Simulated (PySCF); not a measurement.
C4H3BrClF, SMILES C=C=C(Cl)[C@H](F)Br. Atoms are numbered in the order given.

```xyz
10

C      3.1290    -0.6067    -1.0329
C      1.8992    -0.7383    -0.6139
C      0.6610    -0.8651    -0.2044
Cl     0.2080    -1.9838     1.0663
C     -0.4842    -0.0848    -0.7782
F     -0.1192     0.5437    -1.9161
Br    -1.1333     1.2692     0.5225
H      3.5197    -1.2138    -1.8581
H      3.8102     0.1197    -0.5741
H     -1.3581    -0.7258    -0.9602
```
Charge 0, spin multiplicity 1.

Coordinates come from a B3LYP-D3(BJ)/def2-SVP optimisation. The structure was generated by enumeration; whether it is a known compound was not checked. Other conformers were not sampled.

These are PySCF with B3LYP/def2-TZVP values and carry that method's errors.

ESP charges are fitted to the potential on shells at 1.4 to 2.0 van der Waals radii. Atomic charges (e):

```json
[
 {"atom": "C1", "meta-Löwdin": "-0.24", "IAO": "-0.30", "Löwdin": "-0.15", "ESP fit": "-0.56", "Mulliken": "-0.24"},
 {"atom": "C2", "meta-Löwdin": "0.03", "IAO": "0.04", "Löwdin": "-0.07", "ESP fit": "0.27", "Mulliken": "0.07"},
 {"atom": "C3", "meta-Löwdin": "-0.05", "IAO": "-0.07", "Löwdin": "-0.48", "ESP fit": "-0.11", "Mulliken": "-0.04"},
 {"atom": "Cl4", "meta-Löwdin": "-0.03", "IAO": "-0.01", "Löwdin": "0.40", "ESP fit": "-0.05", "Mulliken": "-0.08"},
 {"atom": "C5", "meta-Löwdin": "0.21", "IAO": "0.16", "Löwdin": "-0.53", "ESP fit": "-0.10", "Mulliken": "0.16"},
 {"atom": "F6", "meta-Löwdin": "-0.27", "IAO": "-0.28", "Löwdin": "0.17", "ESP fit": "-0.09", "Mulliken": "-0.18"},
 {"atom": "Br7", "meta-Löwdin": "-0.09", "IAO": "-0.07", "Löwdin": "0.24", "ESP fit": "-0.07", "Mulliken": "-0.11"},
 {"atom": "H8", "meta-Löwdin": "0.15", "IAO": "0.18", "Löwdin": "0.14", "ESP fit": "0.24", "Mulliken": "0.15"},
 {"atom": "H9", "meta-Löwdin": "0.15", "IAO": "0.18", "Löwdin": "0.15", "ESP fit": "0.25", "Mulliken": "0.15"},
 {"atom": "H10", "meta-Löwdin": "0.14", "IAO": "0.17", "Löwdin": "0.14", "ESP fit": "0.22", "Mulliken": "0.13"}
]
```

Problem. Give the Mayer and Wiberg (Löwdin basis) orders of the bonds. (Estimate from the structure and the level; the computed values follow.)

Solution. 
```
bond    Mayer  Wiberg
------  -----  ------
C1–C2    1.96    2.16
C2–C3    1.85    1.94
C3–Cl4   1.08    1.61
C3–C5    0.95    1.21
C5–F6    1.07    1.74
C5–Br7   1.04    1.47
C1–H8    0.93    0.86
C1–H9    0.93    0.86
C5–H10   0.96    0.86
```
